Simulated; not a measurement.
Values are calculated unless marked as measured or tabulated.
Ce+, configuration [Xe] 4f1 5d1.5 5f0.5 (fractional occupations, a model configuration). Level of theory: scalar-relativistic Kohn-Sham, LDA (Slater exchange, Perdew-Wang correlation), spin-polarised, spherical densities, point nucleus; open shells are filled with parallel spins first (spin-orbit coupling, left out, can overturn this in heavy ions) (a radial shooting solver on a logarithmic mesh with Libxc functionals).

Radial electron density D(r) = 4 pi r^2 rho(r):

| r (bohr) | D(r) (e/bohr) | spin D(r) |
|---|---|---|
| 0.003862 | 22.94 | -0.000116 |
| 0.004568 | 28.64 | -0.000144 |
| 0.005404 | 35.24 | -0.000177 |
| 0.006393 | 42.61 | -0.000214 |
| 0.007502 | 50.08 | -0.000252 |
| 0.008874 | 57.98 | -0.000294 |
| 0.0105 | 65.30 | -0.000338 |
| 0.01242 | 71.27 | -0.000385 |
| 0.01457 | 74.99 | -0.000437 |
| 0.01724 | 76.30 | -0.000506 |
| 0.02039 | 74.94 | -0.000605 |
| 0.02412 | 71.70 | -0.000748 |
| 0.02854 | 68.29 | -0.000931 |
| 0.03349 | 67.00 | -0.00109 |
| 0.03961 | 69.72 | -0.00109 |
| 0.04686 | 77.25 | -0.000536 |
| 0.05543 | 87.78 | 0.00119 |
| 0.06557 | 97.04 | 0.00496 |
| 0.07695 | 100.2 | 0.0113 |
| 0.09103 | 95.21 | 0.0212 |
| 0.1077 | 84.46 | 0.0339 |
| 0.1274 | 75.21 | 0.0478 |
| 0.1507 | 74.16 | 0.0608 |
| 0.1768 | 80.49 | 0.0730 |
| 0.2092 | 86.31 | 0.0923 |
| 0.2474 | 81.04 | 0.134 |
| 0.2927 | 63.09 | 0.222 |
| 0.3463 | 42.60 | 0.372 |
| 0.4063 | 32.01 | 0.570 |
| 0.4807 | 32.53 | 0.792 |
| 0.5686 | 36.34 | 0.956 |
| 0.6726 | 34.27 | 0.998 |
| 0.7957 | 25.78 | 0.918 |
| 0.9337 | 16.99 | 0.794 |
| 1.105 | 11.31 | 0.702 |
| 1.307 | 9.070 | 0.696 |
| 1.546 | 7.825 | 0.752 |
| 1.828 | 6.069 | 0.801 |
| 2.146 | 4.046 | 0.781 |
| 2.538 | 2.232 | 0.670 |
| 3.002 | 1.073 | 0.496 |
| 3.552 | 0.4762 | 0.316 |
| 4.168 | 0.2159 | 0.180 |
| 4.93 | 0.1006 | 0.0955 |
| 5.832 | 0.06200 | 0.0615 |
| 6.899 | 0.05757 | 0.0575 |
| 8.161 | 0.06233 | 0.0623 |
| 9.578 | 0.06075 | 0.0607 |
| 11.33 | 0.04688 | 0.0469 |
| 13.4 | 0.02635 | 0.0264 |
| 15.85 | 0.01009 | 0.0101 |
| 18.75 | 0.002487 | 0.00249 |
| 22.01 | 0.0004147 | 0.000415 |

D(r) has 5 maxima, at r = 0.0171, 0.0757, 0.214, 0.592, 8.63 bohr, and minima at 0.0330, 0.141, 0.433, 6.58 bohr, inside which lie 1.96, 11.19, 28.96, 56.58 electrons.

Time and hardware: the run behind this took 0.37 s (wall time) on one thread (processor not recorded).
